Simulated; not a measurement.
Species: C$_{2}$H$_{8}$B$_{2}$, SMILES `CBBC` (C–B–B–C torsion 90°) (charge 0, multiplicity 1).

Q: Give a relaxed geometry from B3LYP-D3(BJ)/def2-TZVP.

A: Several could match; the one computed here: the end point of this relaxation, one of several conformers (outside a Z-matrix the atoms follow the SMILES, hydrogens last).
Cartesian coordinates (Å) in one orientation:
```xyz
12

C      1.940    -0.391    -0.229
B      0.786     0.391     0.492
B     -0.711     0.701    -0.122
C     -1.980    -0.210     0.024
H      1.729    -0.735    -1.242
H      2.208    -1.262     0.381
H      2.848     0.223    -0.251
H      1.040     0.796     1.597
H     -0.868     1.723    -0.740
H     -2.797     0.368     0.472
H     -1.852    -1.128     0.596
H     -2.343    -0.475    -0.977
```
